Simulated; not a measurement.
CH3AlCl, SMILES `[CH3][Al-][Cl]` (charge -1, multiplicity 3).

Z-matrix (Å, degrees):
```
C
H 1 1.0949
H 1 1.0951 2 108.24
H 1 1.0951 2 108.24 3 117.46
Al 1 2.0128 2 109.80 4 121.26
Cl 5 2.2367 1 111.69 2 -179.94
```
Charge -1, spin multiplicity 3.

Q: Give the CASSCF energy and the corrected energy for the program with frozen-core SC-NEVPT2@CASSCF(2e,2o)/aug-cc-pVTZ // PBE0-D3(BJ)/def2-TZVPD.

A: 
The CASSCF energy is -741.1250 Ha and the corrected energy is -741.5651 Ha.
